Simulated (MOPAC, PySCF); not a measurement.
[Hf(CH3)4], neutral singlet in the gas phase. 

Z-matrix (Å, degrees):
```
Hf
C 1 2.2314
H 2 1.1107 1 111.87
H 2 1.1108 3 107.07 1 -122.83
H 2 1.1108 3 107.05 4 -114.52
C 1 2.2314 2 109.53 3 -109.79
H 6 1.1107 1 111.85 2 10.52
H 6 1.1108 7 107.07 1 -122.81
H 6 1.1108 7 107.06 8 -114.53
C 1 2.2315 2 109.56 3 10.40
H 10 1.1107 1 111.86 2 -108.78
H 10 1.1108 11 107.07 1 -122.85
H 10 1.1108 11 107.06 12 -114.52
C 1 2.2316 2 109.41 3 130.29
H 14 1.1107 1 111.82 2 133.99
H 14 1.1108 15 107.06 1 -122.75
H 14 1.1108 15 107.06 16 -114.52
```
Charge 0, multiplicity 1.

All levels are single points at this geometry (TPSS-D3(BJ)/def2-SVP); Pople sets use spherical d functions. Orbital energies aren't observables, and empty levels follow the basis.

PBE-D3(BJ)/def2-TZVP in PySCF gives HOMO (eV) = -6.08.

### Question
Estimate the HOMO (eV) from each of these levels: B3LYP-D3(BJ)/def2-TZVP in PySCF; TPSSh-D3(BJ)/def2-TZVP in PySCF; B3LYP/6-31G* (LANL2DZ on Hf) in PySCF; BP86/6-31G* (LANL2DZ on Hf) in PySCF; M06-2X/6-31G* (LANL2DZ on Hf) in PySCF; PBE/6-31G* (LANL2DZ on Hf) in PySCF; HF/6-31G* (LANL2DZ on Hf) in PySCF; PM7 in MOPAC.

### Answer

```tsv
level	HOMO (eV)
B3LYP-D3(BJ)/def2-TZVP in PySCF	-7.16
TPSSh-D3(BJ)/def2-TZVP in PySCF	-6.70
B3LYP/6-31G* (LANL2DZ on Hf) in PySCF	-7.03
BP86/6-31G* (LANL2DZ on Hf) in PySCF	-6.01
M06-2X/6-31G* (LANL2DZ on Hf) in PySCF	-8.53
PBE/6-31G* (LANL2DZ on Hf) in PySCF	-5.91
HF/6-31G* (LANL2DZ on Hf) in PySCF	-10.57
PM7 in MOPAC	-11.53
```
